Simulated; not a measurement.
Reaction (formal exchange of groups at the Si–C bond): `BCC(O)[SiH3]` + `C=C=C[SiH3]` → `[SiH3]C=C=C[SiH3]` + `BCCO`

Computed with an electronic-structure code on PBE0-D4/def2-TZVP structures; ΔE is electronic, products minus reactants. CCSD(T)/CBS is the MP2 limit (def2-TZVPP, def2-QZVPP) plus CCSD(T) − MP2 in def2-TZVPP, frozen cores. Functionals use def2-TZVPP. B3LYP here is the variant with VWN-RPA as its local correlation; programs differ in this. One conformer a species, not always the lowest.

`BCC(O)[SiH3]`:

Cartesian coordinates in Å:
```
B -1.777 -0.774 -1.253
C -1.050 0.012 -0.123
C 0.467 -0.045 -0.183
O 0.811 -1.427 -0.044
Si 1.313 0.985 1.169
H -2.923 -1.100 -1.128
H -1.224 -0.991 -2.293
H -1.412 -0.267 0.873
H -1.392 1.053 -0.264
H 0.782 0.321 -1.173
H 1.758 -1.528 -0.169
H 0.783 0.600 2.503
H 1.084 2.440 0.947
H 2.780 0.722 1.138
```

`C=C=C[SiH3]`:

```xyz
10

C    -0.010   -0.549    2.126
C    -0.413   -0.150    0.956
C    -0.778    0.244   -0.229
Si    0.431    0.324   -1.641
H     0.367    0.157    2.858
H    -0.047   -1.597    2.403
H    -1.817    0.530   -0.387
H     0.529    1.714   -2.160
H    -0.024   -0.545   -2.759
H     1.762   -0.128   -1.166
```

`[SiH3]C=C=C[SiH3]`:

Cartesian coordinates in Å:
```
Si 0.858 0.758 2.258
C -0.242 1.225 0.834
C -0.076 0.696 -0.344
C 0.096 0.111 -1.494
Si -0.779 -1.478 -1.902
H 1.577 1.954 2.774
H 0.049 0.198 3.373
H 1.840 -0.254 1.794
H -1.041 1.951 0.973
H 0.765 0.570 -2.219
H -1.606 -1.883 -0.738
H -1.648 -1.302 -3.097
H 0.209 -2.546 -2.211
```

`BCCO`:

```xyz
11

B     1.373    0.710   -0.744
C     0.107   -0.154   -0.510
C    -0.557   -0.078    0.850
O    -1.548   -1.065    1.054
H     1.957    1.226    0.168
H     1.819    0.830   -1.849
H     0.481   -1.184   -0.670
H    -0.620   -0.015   -1.322
H    -0.973    0.927    1.007
H     0.185   -0.240    1.635
H    -2.224   -0.958    0.379
```

```
             level  ΔE (kJ/mol)  difference from CCSD(T)/CBS
         r2SCAN-D4        -37.3                         -1.8
           PBE0-D4        -37.7                         -2.2
          B3LYP-D4        -36.0                         -0.5
           ωB97X-V        -35.0                          0.5
           ωB97M-V        -34.2                          1.3
            B2PLYP        -39.0                         -3.5
               PBE        -36.1                         -0.6
            r2SCAN        -37.6                         -2.1
     HF/def2-TZVPP        -45.1                         -9.6
SCS-MP2/def2-TZVPP        -39.2                         -3.7
   CCSD/def2-TZVPP        -36.6                         -1.1
    MP2/def2-QZVPP        -39.8                         -4.3
SCS-MP2/def2-QZVPP        -39.2                         -3.7
      HF/CBS(def2)        -45.6                        -10.1
     MP2/CBS(def2)        -39.5                         -4.0
    CCSD/CBS(def2)        -36.2                         -0.7
       CCSD(T)/CBS        -35.5                            0
```

Largest T1 diagnostic among the species: 0.013.

In def2-TZVPP, CCSD(T) changes the Hartree–Fock value by +9.2 kJ/mol (the triples alone add +0.7 kJ/mol) and MP2 changes it by +5.3 kJ/mol.

CCSD(T)/CBS has its own doubt, a few kJ/mol and more with outer-core shells, so smaller differences from it don't rank the levels.

Wall-clock times of runs on species here (10 to 14 atoms): PBE0-D4/def2-TZVPP single point (4 runs), 1.6 to 4.5 s each; r2SCAN-D4/def2-TZVPP single point (4 runs), 2.4 to 7.5 s each; B97M-V/def2-TZVPP single point (3 runs), 4 to 12 s each; wB97M-V/def2-TZVPP single point (4 runs), 6 to 17 s each; PBE0-D4/def2-TZVP relaxation (4 runs), 23 to 51 s each; PBE0-D4/def2-TZVP vibrational analysis (3 runs), 74 s to 3.8 min each. They ran on 2 to 4 threads of Arm Neoverse V1 or Intel Xeon 6975P-C (where recorded). Some hosts were shared, so the times are rough. The program was a development build.
